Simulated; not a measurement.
Reactions of `[SiH3][SiH]1C[SiH2]O1`.

Gas-phase electronic energies from the program, PBE0-D4/def2-TZVP geometries. CCSD(T)/CBS adds triple-zeta CCSD(T) − MP2 to the extrapolated MP2 energy (def2 sets, frozen cores). This one scheme is used for every species, atoms too. For atomizations the MP2-based limit and the directly extrapolated one differ by several kJ/mol either way, and by 10 to 25 for some Ge, Se and Sn compounds, so smaller differences from it don't rank the levels. DFT in def2-TZVPP. Open shells (•) are unrestricted, without spin–orbit coupling. Spin–orbit coupling would lower the free atoms: a little for C, O, Si. For Ga outer-core shells are correlated without core-valence functions, so the limit isn't a true one: a few kJ/mol of doubt a bond, and 10 to 20 or more in all where bonds break to atoms. Scalar relativity is left out up to krypton. Each species was taken in one conformer, which may not be the lowest.

```csv
reaction,PBE0-D4 (kJ/mol),CCSD(T)/CBS(def2) (kJ/mol)
`[SiH3][SiH]1C[SiH2]O1` + `[SiH3][CH2][GaH2]` → `[SiH3][SiH2][CH2][GaH2]` + `C1[SiH2]O[SiH2]1`,-5,-6
`[SiH3][SiH]1C[SiH2]O1` + `B[SiH2]CS` → `B[SiH2]CS[SiH3]` + `C1[SiH2]O[SiH2]1`,-50,-58
`[SiH3][SiH]1C[SiH2]O1` + `CBN[SiH3]` → `CBN([SiH3])[SiH3]` + `C1[SiH2]O[SiH2]1`,-26,-42
`[SiH3][SiH]1C[SiH2]O1` + `[NH2][AlH][Cl]` → `[SiH3][NH][AlH][Cl]` + `C1[SiH2]O[SiH2]1`,-39,-54
`[SiH3][SiH]1C[SiH2]O1` + `C#CCO` → `O[SiH]1C[SiH2]O1` + `C#CC[SiH3]`,-198,-215
`[SiH3][SiH]1C[SiH2]O1` → `[SiH3][SiH]1OC[SiH2]1`,208,225
`[SiH3][SiH]1C[SiH2]O1` → `C1[SiH2]O[SiH2]1` + `[SiH2]`,254,233
`[SiH3][SiH]1C[SiH2]O1` → `C[SiH]1[SiH2]O[SiH2]1`,-4,4
`[SiH3][SiH]1C[SiH2]O1` + `BN[SiH2]C` → `BN([SiH3])[SiH2]C` + `C1[SiH2]O[SiH2]1`,-30,-46
`[SiH3][SiH]1C[SiH2]O1` → C• + 8 H• + O• + 3 Si•,4466,4514
```

Largest T1 diagnostic: 0.014, for `[SiH2]`.

Wall-clock times of runs on species here (3 to 15 atoms): PBE0-D4/def2-TZVPP single point (18 runs), 0.25 to 9.5 s each on 2 to 4 threads, plus one NVIDIA H100 GPU for 2 of the runs; PBE0-D4/def2-TZVP vibrational analysis (15 runs), 0.9 s to 3.9 min each on 2 to 4 threads, plus one NVIDIA H100 GPU for 2 of the runs. They ran on various AMD EPYC and Arm Neoverse processors (where recorded). Some hosts and some GPUs were shared, so the times are rough. The program was a development build.
